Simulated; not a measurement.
The numbers below are computed, except where a source is named.
Species: the darmstadtium ion Ds57+. Configuration: [Kr] 4d10 5s2 5p5 (not the ground configuration).

Code: a radial shooting solver on a logarithmic mesh with Libxc functionals. Model: scalar-relativistic Kohn-Sham, PBEsol, spin-polarised, spherical densities, finite nucleus; open shells are filled with parallel spins first (spin-orbit coupling, left out, can overturn this in heavy ions); Fermi nuclear charge, rms radius 6.05 fm (estimated from 0.836 A^(1/3) + 0.57 fm).

Energy parts (hartree):
| part | energy |
|---|---|
| total | -42142.7325 |
| kinetic | 55688.4660 |
| electron-nucleus | -105861.5311 |
| Hartree | 8543.2480 |
| exchange-correlation | -512.9154 |

Orbitals (lengths in bohr, moments of r in powers of bohr; r(max) is where P^2 peaks; r(90%) holds 90 % of the orbital's charge):
orbital,occ.,eigenvalue (hartree),r(max),<r^2>,<1/r>,r(90%)
1s up,1,-6832.904,0.005539,0.0001501,178.4,0.0193
1s down,1,-6832.876,0.005539,0.0001501,178.4,0.0193
2s up,1,-1469.434,0.03557,0.002187,42.14,0.0674
2s down,1,-1469.418,0.03557,0.002187,42.14,0.0674
2p up,3,-1145.972,0.03266,0.002234,30.59,0.0701
2p down,3,-1145.950,0.03266,0.002234,30.59,0.0701
3s up,1,-474.2628,0.1025,0.01404,15.18,0.163
3s down,1,-474.2439,0.1025,0.01404,15.18,0.163
3p up,3,-387.1369,0.1102,0.01650,12.07,0.178
3p down,3,-387.1165,0.1102,0.01650,12.07,0.178
3d up,5,-332.9653,0.09114,0.01397,10.88,0.169
3d down,5,-332.9463,0.09114,0.01397,10.88,0.169
4s up,1,-204.3010,0.2213,0.05784,7.020,0.322
4s down,1,-204.2705,0.2213,0.05784,7.020,0.322
4p up,3,-173.7332,0.2430,0.06963,5.868,0.355
4p down,3,-173.7023,0.2430,0.06961,5.868,0.355
4d up,5,-152.4649,0.2413,0.07110,5.349,0.363
4d down,5,-152.4320,0.2414,0.07107,5.350,0.363
4f up,0,-135.2289,0.1970,0.05876,5.035,0.338
4f down,0,-135.1975,0.1970,0.05873,5.036,0.338
5s up,1,-109.9160,0.4080,0.1800,3.816,0.558
5s down,1,-109.7938,0.4078,0.1799,3.819,0.558
5p up,3,-96.98323,0.4474,0.2143,3.314,0.609
5p down,2,-96.85056,0.4472,0.2143,3.314,0.609
6s up,0,-68.73205,0.6659,0.4439,2.393,0.865
6s down,0,-68.66540,0.6661,0.4444,2.391,0.866

The highest occupied level is 5p down at -2635.4 eV. The configuration is held as typed, so some empty levels lie below it. Spin moment in Bohr magnetons: 1.

The run behind this took 0.33 s on one thread (processor not recorded).
